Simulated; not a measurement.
Spin states of [W(O)2(OH)2]+, started from a rough parent molecule geometry. Each multiplicity (2, 4) was relaxed separately from this start (or a copy with other small noise):

```xyz
7

W      0.4325     0.0142     0.0497
O      1.5583     0.8209    -0.9351
O      1.2177    -0.8244     1.3067
O     -0.5196    -1.2614    -0.9534
H     -0.7516    -1.9923    -1.4866
O     -0.7453     1.2321     0.7551
H     -1.1919     2.0109     1.2636
```

Charge 1. Energies are electronic, without zero-point terms. Only these multiplicities were tried. The multiplicity alone is fixed; the spatial state is the one that the search reached.

Q: Which multiplicity is lowest with PBE/def2-TZVP with def2 ECPs (unrestricted), and by how much?

A: Doublet < quartet. The doublet lies lowest; the quartet follows 84.8 kcal/mol above it.

```
state    ΔE (kcal/mol)  <S²>  point group                                                           bonding  Hessian
-------  -------------  ----  -----------  ----------------------------------------------------------------  -------
doublet            0.0  0.77          C2v  same bonds, four-coordinate with largest angles of 113° and 113°  minimum
quartet           84.8  3.77          C2v  same bonds, four-coordinate with largest angles of 125° and 113°  minimum
```

- doublet: distances W1–O2 1.765 Å, W1–O3 1.763 Å, W1–O4 1.835 Å, W1–O6 1.835 Å; angles at W1 96, 109, 113, 113, 113, 113°.
- quartet: distances W1–O2 1.891 Å, W1–O3 1.891 Å, W1–O4 1.813 Å, W1–O6 1.813 Å; angles at W1 65, 113, 113, 113, 113, 125°.

Spin–orbit coupling is left out, which matters for heavy atoms.
